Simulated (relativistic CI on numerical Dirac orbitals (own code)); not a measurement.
## Line list: Forbidden lines, Mc¹⁰⁸⁺

Calculated at this level of theory: Dirac-Coulomb-Breit CI, orbitals from a KLI potential per configuration, a model potential for QED, unscaled Slater integrals (own radial code, finite nucleus).

Configuration list (outside the closed core 1s2): 2s²2p³, 2s2p⁴, 2p⁵, 2s²2p²3s, 2s²2p²3p, 2s²2p²3d, 2p⁴3s, 2s2p³3s, 2p⁴3p, 2s²2p²4s, 2p⁴3d, 2s²2p²4p, 2s2p³3p, 2s²2p3s², 2s²2p²4d, 2s²2p²4f. Levels of other configurations are missing.

| λ vac (nm) | Lower | Upper | Type | A (s⁻¹) | log gf |
| --- | --- | --- | --- | --- | --- |
| 0.03290 | 2s²2p³ ²P°3/2 [1] | 2s²2p²3d ⁴D7/2 [63] | M2 | 2.61e+12 | -3.47 |
| 0.03359 | 2s²2p³ ²P°3/2 [1] | 2s²2p²3p ²P°1/2 [48] | E2 | 1.08e+13 | -3.44 |
| 0.03364 | 2s²2p³ ²P°3/2 [1] | 2s²2p²3p ²D°5/2 [47] | E2 | 1.58e+13 | -2.79 |
| 0.03365 | 2s²2p³ ²P°3/2 [1] | 2s²2p²3p ⁴S°3/2 [46] | M1 | 5.63e+12 | -3.42 |
| 0.03370 | 2s²2p³ ²P°3/2 [1] | 2s²2p²3p ²D°3/2 [45] | E2 | 1.52e+13 | -2.98 |
| 0.03370 | 2s²2p³ ²P°3/2 [1] | 2s²2p²3p ²F°7/2 [43] | E2 | 1.86e+13 | -2.60 |
| 0.03370 | 2s²2p³ ²P°3/2 [1] | 2s²2p²3p ⁴D°5/2 [42] | M1 | 5.94e+12 | -3.22 |
| 0.03784 | 2s²2p³ ²P°3/2 [1] | 2s²2p²4f ²F°7/2 [25] | E2 | 8.93e+13 | -1.81 |
| 0.03846 | 2s²2p³ ²P°3/2 [1] | 2s²2p²4p ²P°3/2 [21] | E2 | 8.86e+12 | -3.10 |
| 0.05022 | 2s²2p³ ²D°5/2 [3] | 2s²2p²3d ²G9/2 [64] | M2 | 2.87e+12 | -2.96 |
| 0.05183 | 2s²2p³ ⁴S°3/2 [2] | 2s²2p²3p ²P°1/2 [48] | E2 | 1.56e+13 | -2.90 |
| 0.05185 | 2s²2p³ ²D°5/2 [3] | 2s²2p²3p ²P°1/2 [48] | E2 | 2.63e+13 | -2.67 |
| 0.05208 | 2s²2p³ ⁴S°3/2 [2] | 2s²2p²3p ²P°1/2 [44] | E2 | 1.11e+13 | -3.04 |
| 0.05209 | 2s²2p³ ⁴S°3/2 [2] | 2s²2p²3p ⁴D°5/2 [42] | E2 | 1.32e+13 | -2.49 |
| 0.05210 | 2s²2p³ ²D°5/2 [3] | 2s²2p²3p ²D°3/2 [45] | E2 | 1.15e+13 | -2.73 |
| 0.05210 | 2s²2p³ ²D°5/2 [3] | 2s²2p²3p ²F°7/2 [43] | E2 | 1.49e+13 | -2.31 |
| 0.05218 | 2s²2p³ ²P°3/2 [1] | 2s²2p²3p ²P°3/2 [10] | E2 | 2.08e+13 | -2.47 |
| 0.05223 | 2s2p⁴ ⁴P5/2 [5] | 2s2p³3p ⁴D7/2 [56] | E2 | 1.50e+13 | -2.31 |
| 0.05224 | 2s²2p³ ²P°1/2 [4] | 2s²2p²3p ²D°5/2 [47] | E2 | 8.32e+12 | -2.69 |
| 0.05224 | 2s²2p³ ²P°1/2 [4] | 2s²2p²3p ⁴S°3/2 [46] | E2 | 8.27e+12 | -2.87 |
| 0.06168 | 2s²2p³ ²D°5/2 [3] | 2s²2p²3p ²P°3/2 [33] | E2 | 1.61e+13 | -2.43 |
| 0.06208 | 2s²2p³ ⁴S°3/2 [2] | 2s²2p²3p ²F°5/2 [32] | E2 | 4.24e+12 | -2.83 |
| 0.06209 | 2s²2p³ ⁴S°3/2 [2] | 2s²2p²3p ⁴D°3/2 [31] | E2 | 1.68e+13 | -2.41 |
| 0.06211 | 2s²2p³ ²D°5/2 [3] | 2s²2p²3p ²F°5/2 [32] | E2 | 1.69e+13 | -2.23 |
| 0.06222 | 2s²2p³ ²P°3/2 [1] | 2s²2p²3p ²P°1/2 [9] | E2 | 3.02e+13 | -2.46 |
| 0.06249 | 2s²2p³ ²P°1/2 [4] | 2s²2p²3p ²F°5/2 [32] | E2 | 5.89e+12 | -2.68 |
| 0.09378 | 2s²2p³ ⁴S°3/2 [2] | 2s²2p³ ²P°3/2 [13] | M1 | 1.64e+13 | -2.06 |
| 0.09509 | 2s²2p²3d ²D5/2 [12] | 2s²2p²3d ⁴D7/2 [63] | M1 | 9.39e+12 | -1.99 |
| 0.09517 | 2s²2p²3p ²P°3/2 [10] | 2s²2p²3p ⁴D°5/2 [42] | M1 | 9.75e+12 | -2.10 |
| 0.09547 | 2s²2p³ ²P°3/2 [1] | 2s²2p³ ⁴S°3/2 [2] | M1 | 1.59e+13 | -2.06 |

Terms are leading LS components. Brackets give the number of a level in order of energy, since labels repeat. The list gives strong lines, with weight on those to low levels, among the lowest 152 of 289 levels, so that lines to higher ones, which can be the strongest, are missing. Levels whose partners in the same complex of configurations lie outside the list can be far off, and so can their lines. Rates are taken at the computed energies, electric ones in the length gauge.

At this charge energies of transitions that change n are usually good to better than 1 %, and those within a shell (Δn = 0) to a few per cent.

LS names give the leading component of a level, which can be under half, so a name can repeat, a term be missing and a line seem to break the LS rules.

The calculation behind this took 1.7 s of wall time on one thread (processor not recorded).
